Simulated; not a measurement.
`C[O][Y]([NH2])[NH2]` + `BC(=O)OC` → `C[O][Y]([NH2])[O]C` + `BC(N)=O`  (redistribution)

Isolated molecules relaxed with PBE0-D4/def2-TZVP; ΔE leaves out vibrations. CCSD(T)/CBS adds triple-zeta CCSD(T) − MP2 to the extrapolated MP2 energy (def2 sets, frozen cores). DFT in def2-TZVPP. B3LYP here is the variant with VWN-RPA as its local correlation; programs differ in this. def2 core potentials past Kr. For Y outer-core shells are correlated without core-valence functions, which leaves a few kJ/mol of doubt a bond. One conformer a species, not always the lowest. Close contacts that the SMILES don't draw, and that count in the energies: O···B 1.68 Å in `BC(N)=O`.

`C[O][Y]([NH2])[NH2]`:

Cartesian coordinates in Å:
```
C -1.421 1.347 1.800
O -0.682 0.651 0.859
Y 0.401 -0.380 -0.509
N 0.204 -2.521 -0.685
N 1.776 0.645 -1.819
H -1.782 0.687 2.600
H -0.827 2.142 2.271
H -2.300 1.823 1.345
H 0.698 -3.124 -1.334
H -0.397 -3.131 -0.144
H 2.360 0.225 -2.532
H 1.970 1.638 -1.851
```

`BC(=O)OC`:

Z-matrix (Å, degrees):
```
C
O 1 1.431
H 1 1.090 2 110.5
H 1 1.087 2 105.7 3 119.6
H 1 1.090 2 110.5 3 -120.7
C 2 1.326 1 115.7 3 60.5
O 6 1.213 2 124.6 1 0.0
B 6 1.558 2 122.9 1 -180.0
H 8 1.191 6 119.0 2 93.6
H 8 1.191 6 119.0 2 -93.8
```

`C[O][Y]([NH2])[O]C`:

Cartesian coordinates in Å:
```
C -0.361 -1.567 2.724
O -0.277 -0.649 1.691
Y -0.122 0.594 0.092
N -0.558 2.678 0.420
O 0.406 0.047 -1.792
C 0.777 -0.432 -3.036
H -0.943 -2.451 2.432
H 0.633 -1.917 3.032
H -0.844 -1.132 3.610
H -0.528 3.421 -0.268
H -0.834 3.114 1.292
H 0.991 -1.509 -3.011
H 1.678 0.074 -3.407
H -0.016 -0.271 -3.779
```

`BC(N)=O`:

```xyz
8

B     0.224    0.860    1.017
C     0.013   -0.048   -0.187
N    -0.356   -1.084   -0.902
O     0.599    0.981   -0.617
H    -0.668    1.585    1.346
H     1.184    0.679    1.705
H    -0.820   -1.860   -0.466
H    -0.177   -1.112   -1.895
```

```json
{"level": "PBE-D4", "ΔE (kcal/mol)": "-22.1"}
{"level": "r2SCAN-D4", "ΔE (kcal/mol)": "-21.1"}
{"level": "PBE0-D4", "ΔE (kcal/mol)": "-22.5"}
{"level": "B3LYP-D4", "ΔE (kcal/mol)": "-19.9"}
{"level": "B2PLYP", "ΔE (kcal/mol)": "-20.1"}
{"level": "r2SCAN", "ΔE (kcal/mol)": "-21.2"}
{"level": "B3LYP", "ΔE (kcal/mol)": "-20.2"}
{"level": "HF/CBS(def2)", "ΔE (kcal/mol)": "-15.2"}
```

(1) What does CCSD(T)/CBS give? (Estimate.)

Largest T1 diagnostic among the species: 0.018.

## Answers

(1) The program gave: -19.3 kcal/mol. The listed levels differ from it by -2.8, -1.8, -3.2, -0.6, -0.8, -1.9, -0.9, 4.1 kcal/mol.

In def2-TZVPP, CCSD(T) changes the Hartree–Fock value by −4.5 kcal/mol (the triples alone add −0.3 kcal/mol) and MP2 changes it by −6.3 kcal/mol.

CCSD(T)/CBS has its own doubt, a few kJ/mol and more with outer-core shells, so smaller differences from it don't rank the levels.

Wall-clock times of runs on species here (8 to 14 atoms): PBE0-D4/def2-TZVPP single point (4 runs), 0.85 to 8.5 s each on 2 to 4 threads, plus one NVIDIA H100 GPU for one of the runs; PBE-D4/def2-TZVPP single point (4 runs), 0.85 to 8.5 s each on 2 to 4 threads, plus one NVIDIA H100 GPU for one of the runs; r2SCAN-D4/def2-TZVPP single point (4 runs), 1.4 to 13 s each on 2 to 4 threads, plus one NVIDIA H100 GPU for one of the runs; PBE0-D4/def2-TZVP relaxation (4 runs), 8 s to 3.3 min each on 2 to 4 threads, plus one NVIDIA H100 GPU for one of the runs; CCSD(T)/def2-TZVPP single point (4 runs), 8.5 s to 13 min each on 2 to 4 threads, plus one NVIDIA H100 GPU for one of the runs; PBE0-D4/def2-TZVP vibrational analysis (3 runs), 34 s to 7 min each on 2 to 4 threads. They ran on various AMD EPYC and Intel Xeon processors. The hosts and some GPUs were shared, so the times are rough. The program was a development build.
